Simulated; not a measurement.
Results of a calculation; reference values are marked as such.
La3+, 54 electrons, occupied as [Kr] 4d10 5s2 5p5.5 6p0.5 (fractional occupations, a model configuration).

Level of theory: Dirac Kohn-Sham, LDA (Slater exchange, Perdew-Wang correlation), spin-unpolarised, spherical densities, point nucleus; open shells fill j = l - 1/2 first (a radial shooting solver on a logarithmic mesh with Libxc functionals).

Energy parts (hartree):
part                       energy
total                  -8489.2324
kinetic                 9083.4740
electron-nucleus      -20608.2348
Hartree                 3232.1097
exchange-correlation    -196.5814

Orbitals (lengths in bohr, moments of r in powers of bohr; r(max) is where P^2 peaks):
| orbital | occ. | eigenvalue (hartree) | r(max) | <r^4> | <1/r> | small-component weight |
|---|---|---|---|---|---|---|
| 1s1/2 | 2 | -1422.434 | 0.01609 | 1.923e-06 | 61.97 | 4.44e-02 |
| 2s1/2 | 2 | -227.2212 | 0.09117 | 0.0003185 | 14.58 | 9.60e-03 |
| 2p1/2 | 2 | -214.4431 | 0.06951 | 0.0002008 | 14.57 | 9.65e-03 |
| 2p3/2 | 4 | -199.2803 | 0.07468 | 0.0002483 | 13.24 | 9.09e-03 |
| 3s1/2 | 2 | -49.35968 | 0.2609 | 0.01315 | 5.246 | 2.92e-03 |
| 3p1/2 | 2 | -43.96243 | 0.2474 | 0.01228 | 5.162 | 2.86e-03 |
| 3p3/2 | 4 | -41.00858 | 0.2587 | 0.01443 | 4.833 | 2.71e-03 |
| 3d3/2 | 4 | -31.52077 | 0.2081 | 0.01116 | 4.698 | 2.59e-03 |
| 3d5/2 | 6 | -30.88807 | 0.2113 | 0.01174 | 4.615 | 2.55e-03 |
| 4s1/2 | 2 | -10.73506 | 0.6085 | 0.3404 | 2.175 | 9.00e-04 |
| 4p1/2 | 2 | -8.74872 | 0.6188 | 0.4015 | 2.072 | 8.35e-04 |
| 4p3/2 | 4 | -8.11488 | 0.6432 | 0.4698 | 1.963 | 7.84e-04 |
| 4d3/2 | 4 | -4.85249 | 0.6671 | 0.7360 | 1.744 | 6.43e-04 |
| 4d5/2 | 6 | -4.74238 | 0.6751 | 0.7737 | 1.718 | 6.30e-04 |
| 5s1/2 | 2 | -2.36844 | 1.396 | 9.873 | 0.8729 | 2.11e-04 |
| 5p1/2 | 2 | -1.80788 | 1.519 | 15.27 | 0.7813 | 1.74e-04 |
| 5p3/2 | 3.5 | -1.70572 | 1.581 | 17.88 | 0.7452 | 1.62e-04 |
| 6p1/2 | 0.5 | -0.65166 | 3.617 | 374.8 | 0.3365 | 4.34e-05 |
| 6p3/2 | 0 | -0.63029 | 3.742 | 420.9 | 0.3258 | 4.14e-05 |

The highest occupied level is 6p1/2 at -17.733 eV. The density falls to 0.001 e/bohr^3 at r = 4.03 bohr.

Cost: the calculation behind this took 0.19 s of wall time on one thread (processor not recorded).
